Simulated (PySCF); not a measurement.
Input for PySCF:
```python
from pyscf import gto, scf, dft

mol = gto.Mole()
mol.atom = '''
    C     1.20157037   -0.25563874    0.05020774
    N    -0.07361319    0.19577290    0.07806270
    C    -1.27780004    0.16328114   -0.10230544
    H     1.82084780    0.42578309   -0.54672561
    H     1.59802141   -0.30357954    1.07231238
    H     1.29216775   -1.26554991   -0.39227970
    H    -1.82455331   -0.67618151   -0.55572515
    H    -1.91381327    1.00326311    0.18856539
'''
mol.basis = 'aug-cc-pvtz'
mol.charge = 1
mol.spin = 1
mol.verbose = 4
mol.build()

mf = dft.UKS(mol)
mf.xc = 'camb3lyp'
mf = mf.density_fit(auxbasis='def2-universal-jkfit')
mf.kernel()
mf.analyze()
```

Question: What nuclear repulsion energy does DF-CAMB3LYP/aug-cc-pVTZ (PySCF) give?

Answer: 72.9094 Eh

Question: Estimate the <S^2> that DF-CAMB3LYP/aug-cc-pVTZ returns for this input.

Answer: 0.761

Question: Estimate the total energy that DF-CAMB3LYP/aug-cc-pVTZ returns for this input.

Answer: -133.5840 Eh

Question: Estimate the number of basis functions that DF-CAMB3LYP/aug-cc-pVTZ returns for this input.

Answer: 253

Question: Estimate the HOMO energy that DF-CAMB3LYP/aug-cc-pVTZ returns for this input.

Answer: -16.36 eV

These values belong to the state on which the SCF converged, which isn't shown to be the lowest.
